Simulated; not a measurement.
Calculated with an electronic-structure code (gas phase, PBE0-D4/def2-TZVP geometries, no zero-point term in ΔE). CCSD(T)/CBS adds triple-zeta CCSD(T) − MP2 to the extrapolated MP2 energy (def2 sets, frozen cores). DFT in def2-TZVPP. B3LYP here is the variant with VWN-RPA as its local correlation; programs differ in this. def2 core potentials past Kr. For Se, Sn outer-core shells are correlated without core-valence functions, which leaves a few kJ/mol of doubt a bond. Scalar relativity is left out up to krypton. One conformer a species, not always the lowest.

Reaction (formal exchange of groups at the Se–Sn bond): `C[Se][Sn]([CH3])([F])[Cl]` + `OCC=S` → `C[Se]CC=S` + `[CH3][Sn]([OH])([F])[Cl]`

**Question.** Is it downhill or uphill in electronic energy at CCSD(T)/CBS, and by how much? (Estimate.)

**Answer.** The calculation gave: Uphill: ΔE = +0.9 kcal/mol.

**Question.** What do these levels give: PBE-D4, PBE0-D4, B3LYP-D4, r2SCAN, B3LYP, MP2/def2-TZVPP, SCS-MP2/def2-TZVPP, CCSD(T)/def2-TZVPP, HF/def2-QZVPP, MP2/def2-QZVPP, MP2/CBS(def2), CCSD/CBS(def2)? (An estimate is asked.)

**Answer.** The program gave: PBE-D4 3.4, PBE0-D4 4.3, B3LYP-D4 2.7, r2SCAN 2.7, B3LYP 3.0, MP2/def2-TZVPP -1.5, SCS-MP2/def2-TZVPP -1.3, CCSD(T)/def2-TZVPP 0.1, HF/def2-QZVPP 3.7, MP2/def2-QZVPP -1.2, MP2/CBS(def2) -0.7, CCSD/CBS(def2) 1.5 kcal/mol.

Largest T1 diagnostic among the species: 0.016.

From PBE to PBE0 (25 % exact exchange), in def2-TZVPP and without D4, ΔE moves by +0.8 kcal/mol. In def2-TZVPP, CCSD(T) changes the Hartree–Fock value by −3.9 kcal/mol (the triples alone add −0.6 kcal/mol) and MP2 changes it by −5.5 kcal/mol.

Wall-clock times of runs on species here (8 to 12 atoms): PBE-D4/def2-TZVPP single point (4 runs), 2.4 to 19 s each on 2 to 4 threads, plus one NVIDIA H100 GPU for one of the runs; CCSD(T)/def2-TZVPP single point (4 runs), 64 s to 5.9 min each on 2 to 4 threads, plus one NVIDIA H100 GPU for one of the runs. They ran on Arm Neoverse V1 or Arm Neoverse V2 (where recorded). Some hosts and some GPUs were shared, so the times are rough. The program was a development build.
